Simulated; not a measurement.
Values are calculated unless marked as measured or tabulated.
Species: Lu2+. Configuration: [Xe] 4f14 6s0.75 6p0.25 (fractional occupations, a model configuration).

Code: a radial shooting solver on a logarithmic mesh with Libxc functionals. Model: Dirac Kohn-Sham, PBEsol, spin-unpolarised, spherical densities, point nucleus; open shells fill j = l - 1/2 first.

Energy parts (eV):
part                      energy
total                 -396629.07
kinetic                442194.24
electron-nucleus      -985383.44
Hartree                154646.00
exchange-correlation    -8085.86

Orbitals (lengths in bohr, moments of r in powers of bohr; <r^-3> diverges for s and p1/2):
orbital  occ.  eigenvalue (eV)   <1/r>  <r^-3>      <r^2>      <r>  small-component weight
1s1/2       2        -63158.03   82.22       -  0.0005122  0.01932                7.11e-02
2s1/2       2        -10759.14   19.89       -   0.007863  0.08125                1.60e-02
2p1/2       2        -10270.04   19.85       -   0.005643  0.06742                1.61e-02
2p3/2       4        -9153.074   16.96   14140   0.006852  0.07503                1.46e-02
3s1/2       2        -2451.434   7.291       -    0.05162   0.2122                5.21e-03
3p1/2       2        -2235.181   7.206       -    0.04755   0.2021                5.16e-03
3p3/2       4        -1996.966   6.461    3142    0.05426   0.2163                4.75e-03
3d3/2       4        -1629.970   6.352   539.5    0.04237   0.1899                4.63e-03
3d5/2       6        -1577.948   6.172   465.4    0.04422   0.1943                4.52e-03
4s1/2       2        -501.7602   3.054       -     0.2583   0.4780                1.69e-03
4p1/2       2        -413.7666   2.944       -     0.2682   0.4851                1.61e-03
4p3/2       4        -359.4972   2.683   715.5     0.3054   0.5179                1.45e-03
4d3/2       4        -214.8797   2.462   106.1     0.3403   0.5411                1.26e-03
4d5/2       6        -204.9756   2.398   89.67     0.3549   0.5527                1.22e-03
5s1/2       2         -78.6132   1.146       -      1.536    1.168                3.48e-04
5p1/2       2         -54.1439   1.014       -      1.931    1.304                2.78e-04
5p3/2       4         -47.1010  0.9243   90.98      2.260    1.411                2.38e-04
4f5/2       6         -28.0579   1.848   14.33     0.6653   0.7114                7.78e-04
4f7/2       8         -26.5308   1.817   13.63     0.6967   0.7262                7.57e-04
6s1/2    0.75         -17.7220  0.4159       -      10.42    3.052                5.58e-05
6p1/2    0.25         -12.9640  0.3474       -      14.77    3.632                4.02e-05
6p3/2       0         -12.1143  0.3271   11.38      16.58    3.850                3.68e-05

The highest occupied level is 6p1/2 at -12.964 eV. Summed over all electrons, <r^2> = 43.71 bohr^2, which gives a Langevin (diamagnetic) susceptibility term of -34.6 x 10^-6 cm^3/mol. The density falls to 0.001 e/bohr^3 at r = 4.12 bohr.

Cost: the run behind this took 0.18 s (wall time) on one thread (processor not recorded).
